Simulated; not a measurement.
Input (r2SCAN/def2-TZVP):

Input:
```yaml
crystal:
  periodic: [false, false, false]
  atoms:
    - {symbol: La, position_ang: [-0.00000000, -0.00000000, -0.23655829]}
    - {symbol: O, position_ang: [0.00000000, 0.00000000, 1.68547780]}
basis:
  gaussian:
    orbitals: def2-TZVP
hamiltonian:
  xc: {name: r2SCAN}
magnetization: {spin_polarized: true, initial_magnetization: 1}
relax: {f_tol: 0.003, max_steps: 100}
```

Output:

```
Functional definition: r2SCAN
integrals: 0.03 GiB planned
469 factors; their error is unknown
mean field: 0.27 GiB planned
mean field evaluation 1: about -2891.8218 eV, gradient 6.1e1 eV
mean field evaluation 2: about -2642.1842 eV, gradient 1.5e2 eV
mean field evaluation 4: about -2904.6807 eV, gradient 2.1e1 eV
mean field evaluation 8: about -2906.6772 eV, gradient 2.5e-2 eV
mean field evaluation 16: about -2906.6748 eV, gradient 1.2e-3 eV
mean field evaluation 32: about -2905.1973 eV, gradient 1.8e0 eV
mean field evaluation 64: about -2906.4271 eV, gradient 2.7e0 eV
mean field -2906.67480763 eV, -106.8183289654 hartree, gradient 9.7e-6 eV, S^2 0.753267; 5 other end points of the search recorded, 0 dependent functions left out
the calculation of the forces begins
reference -2906.67484342 eV, -106.8183302806 hartree; 10, 9 occupied and 61, 62 virtual orbitals, 469 factors
relax step   1: F+E_penalty+E_count = -2906.67480763 eV  Δ(F+E_penalty+E_count) = +0.000e0 eV  max|allowed force component| = 1.008e-1 eV/Å  Δτ_max = 0.0000 Å  (164 SCF iters, accepted)
these checks for a lower state are left out or cut short: starts, cluster_reference, orbital_swaps, neighbouring_geometries, increment
integrals: 0.03 GiB planned
469 factors; their error is unknown
mean field: 0.27 GiB planned
mean field -2906.67495122 eV, -106.8183342422 hartree, gradient 2.4e-6 eV, S^2 0.753231; 0 other end points of the search recorded, 0 dependent functions left out
the calculation of the forces begins
reference -2906.67498706 eV, -106.8183355592 hartree; 10, 9 occupied and 61, 62 virtual orbitals, 469 factors
relax step   2: F+E_penalty+E_count = -2906.67495122 eV  Δ(F+E_penalty+E_count) = -1.436e-4 eV  max|allowed force component| = 2.213e-2 eV/Å  Δτ_max = 0.0018 Å  (55 SCF iters, accepted)
these checks for a lower state are left out or cut short: starts, cluster_reference, orbital_swaps, neighbouring_geometries, increment
integrals: 0.03 GiB planned
469 factors; their error is unknown
mean field: 0.27 GiB planned
mean field -2906.67495841 eV, -106.8183345066 hartree, gradient 2.3e-6 eV, S^2 0.753238; 0 other end points of the search recorded, 0 dependent functions left out
the calculation of the forces begins
reference -2906.67499424 eV, -106.8183358233 hartree; 10, 9 occupied and 61, 62 virtual orbitals, 469 factors
relax step   3: F+E_penalty+E_count = -2906.67495841 eV  Δ(F+E_penalty+E_count) = -7.194e-6 eV  max|allowed force component| = 1.510e-5 eV/Å  Δτ_max = 0.0003 Å  (43 SCF iters, accepted)
integrals: 0.03 GiB planned
469 factors; their error is unknown
mean field: 0.27 GiB planned
mean field evaluation 96: about -2906.6773 eV, gradient 5.6e-2 eV
mean field evaluation 128: about -2905.1961 eV, gradient 1.8e0 eV
mean field evaluation 160: about -2906.6388 eV, gradient 5.0e-1 eV
mean field -2906.67495841 eV, -106.8183345066 hartree, gradient 2.3e-6 eV, S^2 0.753238; 6 other end points of the search recorded, 0 dependent functions left out
the calculation of the forces begins
reference -2906.67499424 eV, -106.8183358233 hartree; 10, 9 occupied and 61, 62 virtual orbitals, 469 factors
Total energy: -2906.67499424 eV, -106.8183358233 hartree
Atom 0 at     0.000000    -0.000000    -0.235065 Å, force     0.000000     0.000000    -0.000015 eV/Å
Atom 1 at    -0.000000     0.000000     1.683985 Å, force    -0.000000    -0.000000     0.000015 eV/Å
Dipole moment:    -0.000000    -0.000000    -0.819337 e Å
```

The spin state was set by rule; other spins were not relaxed.
